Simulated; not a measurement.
Sg V, configuration [Rn] 5f14 6d2.

All-electron calculation, scalar-relativistic Kohn-Sham, PBE, spin-polarised, spherical densities, finite nucleus; open shells are filled with parallel spins first (spin-orbit coupling, left out, can overturn this in heavy ions); Fermi nuclear charge, rms radius 5.97 fm (estimated from 0.836 A^(1/3) + 0.57 fm). Program: a radial shooting solver on a logarithmic mesh with Libxc functionals.

Energy parts (hartree):
| part | energy |
|---|---|
| total | -40451.2722 |
| kinetic | 51245.8236 |
| electron-nucleus | -105603.0940 |
| Hartree | 14518.9741 |
| exchange-correlation | -612.9759 |

Orbitals (lengths in bohr, moments of r in powers of bohr; r(max) is where P^2 peaks):
[
 {"orbital": "1s down", "occ.": "1", "eigenvalue (hartree)": "-6090.899", "<r^4>": "8.798e-08", "<r^2>": "0.0001702", "<1/r>": "163.2", "r(max)": "0.006076"},
 {"orbital": "1s up", "occ.": "1", "eigenvalue (hartree)": "-6090.898", "<r^4>": "8.798e-08", "<r^2>": "0.0001702", "<1/r>": "163.2", "r(max)": "0.006076"},
 {"orbital": "2s up", "occ.": "1", "eigenvalue (hartree)": "-1208.533", "<r^4>": "0.00001112", "<r^2>": "0.002493", "<1/r>": "38.56", "r(max)": "0.03813"},
 {"orbital": "2s down", "occ.": "1", "eigenvalue (hartree)": "-1208.530", "<r^4>": "0.00001112", "<r^2>": "0.002493", "<1/r>": "38.56", "r(max)": "0.03813"},
 {"orbital": "2p up", "occ.": "3", "eigenvalue (hartree)": "-942.3816", "<r^4>": "0.00001216", "<r^2>": "0.002455", "<1/r>": "29.09", "r(max)": "0.03432"},
 {"orbital": "2p down", "occ.": "3", "eigenvalue (hartree)": "-942.3798", "<r^4>": "0.00001216", "<r^2>": "0.002455", "<1/r>": "29.09", "r(max)": "0.03432"},
 {"orbital": "3s up", "occ.": "1", "eigenvalue (hartree)": "-319.6915", "<r^4>": "0.0003926", "<r^2>": "0.01609", "<1/r>": "13.93", "r(max)": "0.1094"},
 {"orbital": "3s down", "occ.": "1", "eigenvalue (hartree)": "-319.6910", "<r^4>": "0.0003926", "<r^2>": "0.01609", "<1/r>": "13.93", "r(max)": "0.1094"},
 {"orbital": "3p up", "occ.": "3", "eigenvalue (hartree)": "-248.0207", "<r^4>": "0.0005379", "<r^2>": "0.01853", "<1/r>": "11.35", "r(max)": "0.1161"},
 {"orbital": "3p down", "occ.": "3", "eigenvalue (hartree)": "-248.0201", "<r^4>": "0.0005379", "<r^2>": "0.01853", "<1/r>": "11.35", "r(max)": "0.1161"},
 {"orbital": "3d up", "occ.": "5", "eigenvalue (hartree)": "-199.2112", "<r^4>": "0.0004271", "<r^2>": "0.01569", "<1/r>": "10.31", "r(max)": "0.09577"},
 {"orbital": "3d down", "occ.": "5", "eigenvalue (hartree)": "-199.2099", "<r^4>": "0.0004271", "<r^2>": "0.01569", "<1/r>": "10.31", "r(max)": "0.09577"},
 {"orbital": "4s up", "occ.": "1", "eigenvalue (hartree)": "-89.27462", "<r^4>": "0.007439", "<r^2>": "0.07227", "<1/r>": "6.108", "r(max)": "0.2424"},
 {"orbital": "4s down", "occ.": "1", "eigenvalue (hartree)": "-89.27307", "<r^4>": "0.007439", "<r^2>": "0.07227", "<1/r>": "6.108", "r(max)": "0.2424"},
 {"orbital": "4p up", "occ.": "3", "eigenvalue (hartree)": "-66.01825", "<r^4>": "0.01138", "<r^2>": "0.08871", "<1/r>": "5.115", "r(max)": "0.2667"},
 {"orbital": "4p down", "occ.": "3", "eigenvalue (hartree)": "-66.01687", "<r^4>": "0.01138", "<r^2>": "0.08871", "<1/r>": "5.115", "r(max)": "0.2667"},
 {"orbital": "4d up", "occ.": "5", "eigenvalue (hartree)": "-47.41635", "<r^4>": "0.01387", "<r^2>": "0.09568", "<1/r>": "4.597", "r(max)": "0.2692"},
 {"orbital": "4d down", "occ.": "5", "eigenvalue (hartree)": "-47.41467", "<r^4>": "0.01387", "<r^2>": "0.09567", "<1/r>": "4.597", "r(max)": "0.2692"},
 {"orbital": "4f up", "occ.": "7", "eigenvalue (hartree)": "-29.35539", "<r^4>": "0.01322", "<r^2>": "0.08818", "<1/r>": "4.250", "r(max)": "0.2283"},
 {"orbital": "4f down", "occ.": "7", "eigenvalue (hartree)": "-29.35383", "<r^4>": "0.01322", "<r^2>": "0.08818", "<1/r>": "4.250", "r(max)": "0.2283"},
 {"orbital": "5s up", "occ.": "1", "eigenvalue (hartree)": "-22.77520", "<r^4>": "0.1138", "<r^2>": "0.2861", "<1/r>": "2.864", "r(max)": "0.4875"},
 {"orbital": "5s down", "occ.": "1", "eigenvalue (hartree)": "-22.77133", "<r^4>": "0.1138", "<r^2>": "0.2862", "<1/r>": "2.864", "r(max)": "0.4875"},
 {"orbital": "5p up", "occ.": "3", "eigenvalue (hartree)": "-15.17756", "<r^4>": "0.2006", "<r^2>": "0.3767", "<1/r>": "2.389", "r(max)": "0.5516"},
 {"orbital": "5p down", "occ.": "3", "eigenvalue (hartree)": "-15.17437", "<r^4>": "0.2006", "<r^2>": "0.3767", "<1/r>": "2.389", "r(max)": "0.5516"},
 {"orbital": "5d up", "occ.": "5", "eigenvalue (hartree)": "-8.60776", "<r^4>": "0.3659", "<r^2>": "0.4964", "<1/r>": "2.023", "r(max)": "0.6103"},
 {"orbital": "5d down", "occ.": "5", "eigenvalue (hartree)": "-8.60468", "<r^4>": "0.3649", "<r^2>": "0.4960", "<1/r>": "2.023", "r(max)": "0.6104"},
 {"orbital": "6s up", "occ.": "1", "eigenvalue (hartree)": "-4.83410", "<r^4>": "2.385", "<r^2>": "1.297", "<1/r>": "1.245", "r(max)": "0.9981"},
 {"orbital": "6s down", "occ.": "1", "eigenvalue (hartree)": "-4.81208", "<r^4>": "2.343", "<r^2>": "1.287", "<1/r>": "1.251", "r(max)": "0.9964"},
 {"orbital": "6p up", "occ.": "3", "eigenvalue (hartree)": "-2.97386", "<r^4>": "5.995", "<r^2>": "2.032", "<1/r>": "0.9623", "r(max)": "1.215"},
 {"orbital": "6p down", "occ.": "3", "eigenvalue (hartree)": "-2.93018", "<r^4>": "5.871", "<r^2>": "2.010", "<1/r>": "0.9697", "r(max)": "1.209"},
 {"orbital": "5f up", "occ.": "7", "eigenvalue (hartree)": "-2.59649", "<r^4>": "1.384", "<r^2>": "0.8727", "<1/r>": "1.524", "r(max)": "0.7031"},
 {"orbital": "5f down", "occ.": "7", "eigenvalue (hartree)": "-2.58578", "<r^4>": "1.339", "<r^2>": "0.8618", "<1/r>": "1.530", "r(max)": "0.7027"},
 {"orbital": "6d up", "occ.": "2", "eigenvalue (hartree)": "-1.50348", "<r^4>": "24.44", "<r^2>": "3.996", "<1/r>": "0.6700", "r(max)": "1.621"},
 {"orbital": "6d down", "occ.": "0", "eigenvalue (hartree)": "-1.44240", "<r^4>": "24.52", "<r^2>": "3.996", "<1/r>": "0.6720", "r(max)": "1.610"}
]

The highest occupied level is 6d up at -40.912 eV. Spin moment in Bohr magnetons: 2. Summed over all electrons, <r^2> = 45.83 bohr^2, which gives a Langevin (diamagnetic) susceptibility term of -36.3 x 10^-6 cm^3/mol. The density falls to 0.001 e/bohr^3 at r = 3.36 bohr. For comparison, the ionisation energy in NIST's Atomic Spectra Database is 47.2 eV (semi-empirical). In exact Kohn-Sham theory the highest level is minus the ionisation energy, but local and semilocal functionals leave it too shallow, through self-interaction and a potential that decays too fast; potentials with the right tail come closer. The spin density at the nucleus is -74.32 e/bohr^3 (1s -0.23, 2s -3.62, 3s 1.34, 4s 2.07, 5s 0.92, 6s -74.80).

Time and hardware: the run behind this took 0.37 s of wall time on one thread (processor not recorded).
